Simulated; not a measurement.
Consider the formal exchange of groups at a B–C bond: `B[CH2][SnH2][Cl]` + `CB(O)F` → `BCB(O)F` + `[CH3][SnH2][Cl]`.

Program: an electronic-structure code. Geometries: PBE0-D4/def2-TZVP. ΔE: electronic, gas phase. CCSD(T)/CBS is the MP2 limit (def2-TZVPP, def2-QZVPP) plus CCSD(T) − MP2 in def2-TZVPP, frozen cores. Functionals use def2-TZVPP. Elements past krypton have def2 core potentials. For Sn outer-core shells are correlated without core-valence functions, which leaves a few kJ/mol of doubt a bond. Each species was taken in one conformer, which may not be the lowest.

**Question.** Is it downhill or uphill in electronic energy at CCSD(T)/CBS, and by how much? (An estimate is asked.)

**Answer.** Computed: Uphill: ΔE = +5.4 kcal/mol.

**Question.** What do these levels give: r2SCAN-D4, PBE0-D4, ωB97X-V, ωB97M-V, B2PLYP, CCSD(T)/def2-TZVPP? (Estimate.)

**Answer.** The calculation gave: r2SCAN-D4 4.9, PBE0-D4 5.0, ωB97X-V 4.2, ωB97M-V 4.7, B2PLYP 5.0, CCSD(T)/def2-TZVPP 5.2 kcal/mol.

Largest T1 diagnostic among the species: 0.013.

In def2-TZVPP, CCSD(T) changes the Hartree–Fock value by +1.7 kcal/mol (the triples alone add +0.3 kcal/mol) and MP2 changes it by +2.2 kcal/mol.

Wall-clock times of runs on species here (8 to 10 atoms): PBE0-D4/def2-TZVPP single point (4 runs), 2.1 to 3.5 s each on 2 to 4 threads; PBE0-D4/def2-TZVP vibrational analysis (3 runs), 74 s to 2.2 min each on 2 threads. They ran on Arm Neoverse V1 or Intel Xeon Platinum 8581C (where recorded). Some hosts were shared with other jobs. The program was a development build.
